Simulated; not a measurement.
All-electron atom: Mt in [Rn] 5f14 6d7 7s2 (a chosen configuration; the ground configuration is not known).

All-electron calculation, scalar-relativistic Kohn-Sham, PBE, spin-polarised, spherical densities, point nucleus; open shells are filled with parallel spins first (spin-orbit coupling, left out, can overturn this in heavy ions). Program: a radial shooting solver on a logarithmic mesh with Libxc functionals.

Energy parts (eV):
part                       energy
total                 -1189200.68
kinetic                1561070.55
electron-nucleus      -3159320.91
Hartree                 426718.18
exchange-correlation    -17668.51

Orbitals (lengths in bohr, moments of r in powers of bohr; r(max) is where P^2 peaks):
1s down: occ. 1; eigenvalue (eV) -179639.8; r(max) 0.005604
1s up: occ. 1; eigenvalue (eV) -179639.8; r(max) 0.005604
2s up: occ. 1; eigenvalue (eV) -36086.42; r(max) 0.03596
2s down: occ. 1; eigenvalue (eV) -36086.34; r(max) 0.03596
2p up: occ. 3; eigenvalue (eV) -27447.98; r(max) 0.03306
2p down: occ. 3; eigenvalue (eV) -27447.90; r(max) 0.03306
3s up: occ. 1; eigenvalue (eV) -9586.869; r(max) 0.1038
3s down: occ. 1; eigenvalue (eV) -9586.838; r(max) 0.1038
3p up: occ. 3; eigenvalue (eV) -7277.374; r(max) 0.1119
3p down: occ. 3; eigenvalue (eV) -7277.343; r(max) 0.1119
3d up: occ. 5; eigenvalue (eV) -5830.431; r(max) 0.09255
3d down: occ. 5; eigenvalue (eV) -5830.373; r(max) 0.09255
4s up: occ. 1; eigenvalue (eV) -2690.155; r(max) 0.2302
4s down: occ. 1; eigenvalue (eV) -2690.087; r(max) 0.2302
4p up: occ. 3; eigenvalue (eV) -1944.006; r(max) 0.2564
4p down: occ. 3; eigenvalue (eV) -1943.947; r(max) 0.2564
4d up: occ. 5; eigenvalue (eV) -1392.948; r(max) 0.2591
4d down: occ. 5; eigenvalue (eV) -1392.876; r(max) 0.2591
4f up: occ. 7; eigenvalue (eV) -869.5056; r(max) 0.2189
4f down: occ. 7; eigenvalue (eV) -869.4364; r(max) 0.2189
5s up: occ. 1; eigenvalue (eV) -673.9444; r(max) 0.4610
5s down: occ. 1; eigenvalue (eV) -673.7782; r(max) 0.4610
5p up: occ. 3; eigenvalue (eV) -428.6243; r(max) 0.5266
5p down: occ. 3; eigenvalue (eV) -428.4816; r(max) 0.5266
5d up: occ. 5; eigenvalue (eV) -231.0208; r(max) 0.5808
5d down: occ. 5; eigenvalue (eV) -230.8837; r(max) 0.5809
6s up: occ. 1; eigenvalue (eV) -113.3247; r(max) 0.9286
6s down: occ. 1; eigenvalue (eV) -112.6665; r(max) 0.9271
6p up: occ. 3; eigenvalue (eV) -51.0506; r(max) 1.136
5f up: occ. 7; eigenvalue (eV) -49.9254; r(max) 0.6543
6p down: occ. 3; eigenvalue (eV) -49.7608; r(max) 1.131
5f down: occ. 7; eigenvalue (eV) -49.6164; r(max) 0.6541
7s up: occ. 1; eigenvalue (eV) -8.7139; r(max) 2.247
7s down: occ. 1; eigenvalue (eV) -7.4911; r(max) 2.282
6d up: occ. 5; eigenvalue (eV) -6.5280; r(max) 1.538
6d down: occ. 2; eigenvalue (eV) -4.9353; r(max) 1.534

The highest occupied level is 6d down at -4.935 eV. Spin moment in Bohr magnetons: 3. The density falls to 0.001 e/bohr^3 at r = 4.53 bohr. Summed over all electrons, <r^2> = 81.77 bohr^2, which gives a Langevin (diamagnetic) susceptibility term of -64.8 x 10^-6 cm^3/mol.

Cost: the run behind this took 0.45 s (wall time) on one thread (processor not recorded).
